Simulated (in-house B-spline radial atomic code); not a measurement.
CAM-B3LYP excitations of the lawrencium ion Lr³⁺

Method: CAM-B3LYP. Computed with a B-spline radial code for spherical atoms: linear response of the closed shell [Rn] 5f14 with the functional's adiabatic kernel; scalar-relativistic (spin-free one-electron X2C), finite nucleus, no spin-orbit coupling, no double excitations, S, P, D and F terms only; shells from n = 4 respond. Only terms of natural parity with L up to 3 were computed.

Spin-orbit coupling is strong here, so these LS terms don't match observed levels.

Command:
```bash
python run_td.py task.json out
```
Settings (radii: box in bohr, nucleus in fm):
```
Z                        103
electrons                100
configuration            [Rn] 5f14
hamiltonian              x2c
method                   camb3lyp
box_radius               23.08
rms_radius               5.94651
intervals                71
```

Run time, properties included: 6.9 s on 1 thread of Intel(R) Xeon(R) 6975P-C (Granite Rapids) (shared host).

The lowest states, in the order of their Tamm-Dancoff energies; the method's threshold (minus the highest occupied level) is 41.24 eV. Labels give the largest channel, * marks a mixed state, and oscillator strengths are full-response dipole values. Semilocal kernels can invert the small singlet-triplet splittings of Rydberg terms. Energies in eV:

```csv
state,full response,Tamm-Dancoff,oscillator strength
5f → 7s 3F,12.076,12.083,-
5f → 7s 1F,12.258,12.262,-
5f → 6d 3P,12.941,13.007,-
5f → 6d 3F,13.475,13.503,-
5f → 6d 1F,14.044,14.055,-
5f → 6d 1P,?,?,?
5f → 7p 3D,20.002,20.006,-
5f → 7p 1D,?,?,-
5f → 8s 3F,26.919,26.921,-
5f → 8s 1F,26.967,26.968,-
5f → 7d 3P,27.859,27.871,-
5f → 7d 3F,27.990,27.996,-
5f → 7d 1F,28.102,28.104,-
5f → 7d 1P,28.208,28.240,0.00694
5f → 6f 3S,28.934,28.940,-
5f → 6f 3D,29.038,29.039,-
```

Question: Where does 5f → 7p 1D lie?

Answer: At 20.280 eV in full response, 20.295 eV in Tamm-Dancoff.

Question: Where does 5f → 6d 1P lie?

Answer: At 15.194 eV in full response, 15.554 eV in Tamm-Dancoff, oscillator strength 0.325.

Question: How large is the singlet-triplet splitting of 5f → 7s (F terms) in Tamm-Dancoff?

Answer: 0.18 eV, from the unrounded values.

Question: What polarisabilities and dispersion coefficient does the method give?

Answer: Dipole 5.904 bohr³, quadrupole 11.27 bohr⁵, C6 40.18 hartree·bohr⁶ for two such species.
